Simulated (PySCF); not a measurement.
**Ionisation energy of Pu⁵⁰⁺ by level of theory**

Pu⁵⁰⁺ [Kr] 4d8 [4d3/2^4 4d5/2^4, M_J = 4] → Pu⁵¹⁺ [Kr] 4d7 [4d3/2^4 4d5/2^3, M_J = 9/2], as a difference of total energies. Computed with PySCF 2.14 in an even-tempered Gaussian basis (16 s from 7.4 bohr⁻², ratio 2.8; 14 p from 9.6 bohr⁻², ratio 2.8; 9 d from 9.6 bohr⁻², ratio 2.8; 3 f from 41 bohr⁻², ratio 3), with the two-component X2C-1e Hamiltonian. Correlated levels: [Ar] 3d10 frozen; the 90 highest virtual spinors dropped. "Screened" scales the spin-orbit matrix elements by Boettger's factors to mimic the two-electron term; Breit and QED terms are absent.

```json
{"method": "GHF (spin-free)", "ionisation energy (eV)": "2943.2"}
{"method": "GMP2 (spin-free)", "ionisation energy (eV)": "2943.7"}
{"method": "GHF (screened spin-orbit)", "ionisation energy (eV)": "2917.8"}
{"method": "GMP2 (screened spin-orbit)", "ionisation energy (eV)": "2918.2"}
```

Breit and QED terms and the two-electron picture change are absent.

The spin-free rows relax to the high-spin LS determinant and lack the spin-orbit shift.

The labels give the starting determinants; with spin-orbit coupling the two ends relaxed to ⟨J²⟩ = 20.00, ⟨L²⟩ = 13.51, ⟨S²⟩ = 1.95 and ⟨J²⟩ = 24.75, ⟨L²⟩ = 16.60, ⟨S²⟩ = 2.63.

For comparison: 2918 ± 4 eV (theoretical estimate listed by NIST; NIST Atomic Spectra Database, ionization energies).
